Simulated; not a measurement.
Values are calculated unless marked as measured or tabulated.
Exchange energies: the exact (Fock) value of the Kohn-Sham orbitals and density-functional approximations, as 100 (|E| - |E exact|)/|E exact|, negative where the magnitude is too small. Species: Cm+ [Rn] 5f7 7s2; Tm51+ [Ar]; Bi [Hg] 6p3. Level of theory: non-relativistic Kohn-Sham, exchange-only PBE, spin-polarised, spherical densities, point nucleus (a radial shooting solver on a logarithmic mesh with Libxc functionals). Every spin shell is full or empty, so the densities are truly spherical. Functionals are evaluated on that one density, not self-consistently.

functional,Cm+,Tm51+,Bi
exact (hartree),-462.135,-149.593,-366.068
LDA,-3.50,-6.39,-3.75
PBE,-0.33,-0.36,-0.36
PBEsol,-1.67,-2.77,-1.79
RPBE,-0.23,+0.04,-0.24
PW86,-0.45,+0.29,-0.42
OPTX,+2.10,+0.77,+1.92
SOGGA,-1.67,-2.81,-1.79
EV93,-0.55,+0.57,-0.54
revTPSS,-0.89,-0.66,-0.91
r2SCAN,-0.23,-0.03,-0.20
Tao-Mo,-0.83,-0.41,-0.85
MVS,+0.03,-0.14,+0.06

Run times: 3 timed runs behind this took 0.16 to 0.48 s of wall time each, on one thread (processor not recorded).
